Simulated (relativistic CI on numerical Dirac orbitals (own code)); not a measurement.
At²³⁺: sensitivity of the levels to the model

Base calculation: Dirac-Coulomb-Breit CI, orbitals from a KLI potential per configuration, model QED (radiative potential, 1s self-energy scaled to tabulated hydrogen-like ionisation energies), unscaled Slater integrals.

Configuration list (outside the closed core [Kr] 4d10): 4f14 5s2, 4f14 5s 5p, 4f14 5s 5d, 4f13 5s2 5p, 4f14 5s 5f, 4f14 5p 5d, 4f14 5s 5g, 4f13 5s2 5d, 4f14 5p2, 4f13 5p3, 4f13 5p2 5d, 4f14 5d2, 4f13 5p 5d2, 4f13 5d3, 4f14 5f2, 4f13 5p 5f2, 4f13 5d 5f2. Double excitations out of closed p, d and f shells are left out; levels of such configurations are missing from the list, as are those of other unlisted configurations, and high levels can miss mixing partners.

Variants: (1) P86 correlation estimate; (2) one mean potential for all configurations. Shifts of the energy above 4f14 5s2 1S_0, in cm⁻¹, for the lowest level and the first level of each name with at least 55 % of one term (blank where a level changes its place among those of its configuration and J or its character, or is not in the variant):

| Level | Base | Δ(1) | Δ(2) |
| --- | --- | --- | --- |
| 4f14 5s2 1S_0 | 0 | 0 | 0 |
| 4f14 5s 5p 3P°_0 | 377231 | +1695 | -47 |
| 4f14 5s 5p 3P°_1 | 408632 | +1699 | -42 |
| 4f14 5s 5p 3P°_2 | 708491 | +1697 | -36 |
| 4f14 5s 5p 1P°_1 | 786455 | +1713 | -26 |
| 4f14 5p2 3P_0 | 870629 | +3212 | -91 |
| 4f13 5s2 5p 3D_3 | 900152 | +7811 | +14177 |
| 4f13 5s2 5p 3G_3 | 953076 | +7812 | +15119 |
| 4f14 5p2 3P_1 | 1170569 | +3224 | +93 |
| 4f14 5p2 1D_2 | 1176686 | +3258 | +107 |
| 4f13 5s2 5p 3G_5 | 1229002 | +7819 | +16327 |
| 4f13 5s2 5p 3F_4 | 1250419 | +7819 | +16284 |
| 4f13 5s2 5p 3D_1 | 1272464 | +7810 | +17253 |
| 4f14 5s 5d 3D_1 | 1418477 | +3849 | -89 |
| 4f14 5s 5d 3D_2 | 1427773 | +3794 | -70 |
| 4f14 5s 5d 3D_3 | 1478649 | +3841 | -88 |
| 4f14 5p2 1S_0 | 1552398 | +3230 | +290 |
| 4f14 5p 5d 3F°_2 | 1819926 | +5044 | -84 |
| 4f14 5p 5d 3D°_1 | 1892891 | +5035 | -105 |
| 4f14 5p 5d 3F°_3 | 1916667 | +5049 | -13 |
| 4f13 5s2 5d 3P°_2 | 1930511 | +9914 | +17107 |
| 4f13 5s2 5d 3P°_1 | 1988640 | +9914 | +17892 |

At this charge energies of transitions that change n are usually good to better than 1 %, and those within a shell (Δn = 0) to a few per cent.

Ionisation energy from the two ground configurations alone: base 694.924 eV; P86 correlation estimate 696.071 eV. The NIST ASD value (theoretical) is 720 eV. The gap of more than 2 % comes from missing correlation, or from a tabulated value that is itself an estimate.

LS names give the leading component of a level, which can be under half, so a name can repeat, a term be missing and a line seem to break the LS rules.

Timing: 3 timed runs behind this took 2 to 2.8 s of wall time each, on one thread of Intel Xeon Platinum 8488C (Sapphire Rapids). The hosts were shared with other jobs.
